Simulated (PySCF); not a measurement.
**Basis set benchmark on one molecule**

Molecule: `n1c(C=C)cccc1`, C$_{7}$H$_{7}$N.

Geometry:
```json
{"atom": "C1", "x (Å)": "2.853", "y (Å)": "0.095", "z (Å)": "0.434"}
{"atom": "C2", "x (Å)": "1.825", "y (Å)": "-0.689", "z (Å)": "0.095"}
{"atom": "C3", "x (Å)": "0.430", "y (Å)": "-0.226", "z (Å)": "0.030"}
{"atom": "C4", "x (Å)": "-0.592", "y (Å)": "-1.117", "z (Å)": "-0.333"}
{"atom": "C5", "x (Å)": "-1.904", "y (Å)": "-0.658", "z (Å)": "-0.387"}
{"atom": "C6", "x (Å)": "-2.160", "y (Å)": "0.675", "z (Å)": "-0.080"}
{"atom": "C7", "x (Å)": "-1.076", "y (Å)": "1.485", "z (Å)": "0.270"}
{"atom": "N8", "x (Å)": "0.175", "y (Å)": "1.056", "z (Å)": "0.324"}
{"atom": "H9", "x (Å)": "2.681", "y (Å)": "1.146", "z (Å)": "0.683"}
{"atom": "H10", "x (Å)": "3.874", "y (Å)": "-0.291", "z (Å)": "0.471"}
{"atom": "H11", "x (Å)": "1.992", "y (Å)": "-1.742", "z (Å)": "-0.154"}
{"atom": "H12", "x (Å)": "-0.350", "y (Å)": "-2.156", "z (Å)": "-0.567"}
{"atom": "H13", "x (Å)": "-2.716", "y (Å)": "-1.334", "z (Å)": "-0.666"}
{"atom": "H14", "x (Å)": "-3.172", "y (Å)": "1.084", "z (Å)": "-0.108"}
{"atom": "H15", "x (Å)": "-1.240", "y (Å)": "2.541", "z (Å)": "0.518"}
```

Geometry PBE0-D3(BJ)/def2-SVP throughout; GIAO in PySCF 2.14.0 with density-fitted response routines, gas phase, one conformer, non-relativistic; equivalent atoms averaged; functional PBE0.

Reference values (estimated from measurements, as parent shift plus tabulated substituent increments; solution, not stated per compound (mostly CDCl3 or CCl4); Pretsch, Buehlmann, Badertscher, Structure Determination of Organic Compounds, 4th ed. (2009)): δ(C3) = 155.7 ppm, δ(C4) = 122.4 ppm, δ(C5) = 137.0 ppm, δ(C6) = 121.2 ppm, δ(C7) = 149.5 ppm, δ(H12) = 7.18 ppm, δ(H13) = 7.48 ppm, δ(H14) = 7.02 ppm. Computed shifts are taken against TMS, calculated as an isolated molecule at each level.

How do the basis sets STO-3G, pcSseg-0, 6-31G, 6-31G*, cc-pVDZ, def2-SVP, pcSseg-1, aug-cc-pVDZ, 6-311+G(2d,p), def2-TZVP perform against the reference? Times are CPU seconds on shared hosts with different chips, so compare them loosely.

## Answers


| basis set | functions | C3 | C4 | C5 | C6 | C7 | H12 | H13 | H14 | mean abs. error C | mean abs. error H | core-s |
| --- | --- | --- | --- | --- | --- | --- | --- | --- | --- | --- | --- | --- |
| STO-3G | 47 | 124.4 | 108.2 | 113.4 | 106.5 | 120.6 | 7.05 | 7.28 | 7.07 | 22.5 | 0.13 | 7.3 |
| pcSseg-0 | 86 | 166.3 | 133.6 | 145.5 | 131.9 | 162.2 | 7.02 | 7.52 | 7.02 | 10.7 | 0.07 | 8.8 |
| 6-31G | 86 | 150.0 | 120.7 | 130.9 | 118.8 | 144.5 | 7.07 | 7.58 | 7.18 | 4.2 | 0.12 | 15 |
| 6-31G* | 126 | 147.9 | 118.2 | 129.8 | 116.2 | 143.4 | 6.75 | 7.42 | 6.86 | 6.1 | 0.22 | 23 |
| cc-pVDZ | 147 | 154.2 | 123.6 | 135.2 | 122.1 | 148.4 | 6.83 | 7.49 | 6.90 | 1.3 | 0.16 | 20 |
| def2-SVP | 147 | 153.4 | 122.1 | 133.9 | 119.9 | 147.3 | 6.81 | 7.42 | 6.80 | 1.8 | 0.22 | 18 |
| pcSseg-1 | 171 | 159.5 | 127.8 | 141.9 | 126.9 | 155.2 | 6.97 | 7.66 | 7.03 | 5.1 | 0.13 | 20 |
| aug-cc-pVDZ | 247 | 154.8 | 121.6 | 134.4 | 121.0 | 149.3 | 7.21 | 7.82 | 7.28 | 0.9 | 0.21 | 43 |
| 6-311+G(2d,p) | 258 | 159.0 | 126.0 | 139.9 | 125.0 | 153.5 | 7.16 | 7.74 | 7.21 | 3.5 | 0.16 | 63 |
| def2-TZVP | 290 | 160.9 | 127.4 | 141.6 | 126.4 | 155.1 | 7.14 | 7.73 | 7.18 | 5.1 | 0.15 | 56 |

For 13C the closest is aug-cc-pVDZ (0.9 ppm) and the furthest STO-3G (22.5 ppm).

For 1H the closest is pcSseg-0 (0.07 ppm) and the furthest def2-SVP (0.22 ppm). Where a smaller basis beats a larger one, errors probably cancel. One molecule is a small sample, and vibrational and solvent effects are absent from the calculation.

A small basis that lands close on one nucleus may do so by chance; judge by the trend and by all nuclei.
